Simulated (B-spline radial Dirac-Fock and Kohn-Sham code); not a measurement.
Z = 87 (francium), transition energy 41.5 keV. Method: a Dirac-Hartree-Slater potential of the neutral atom with a Latter tail (no hole, which puts coefficients of high multipoles low close above an edge), finite nucleus with surface currents. Computed with a radial finite-basis atomic code. The K shell is not open to conversion at this energy. Subshells that would emit electrons below 1 keV are left out.

Task: A pure transition shows α(L) = 28.5, L1/L2 = 8.86 and L1/L3 = 127. What is its multipolarity?
A. E1
B. M1
C. M2
D. E4
E. M4
F. E3
G. M3
H. E2

Result: B. For comparison, α(L), L1/L2, L1/L3 are E1 0.861, 0.987, 0.845; E2 452, 0.0281, 0.0294; E3 25900, 0.0223, 0.0247; E4 628000, 0.0174, 0.0186; M2 1660, 14.5, 2.17; M3 110000, 14.6, 0.204; M4 4.11e+06, 13.0, 0.0589.
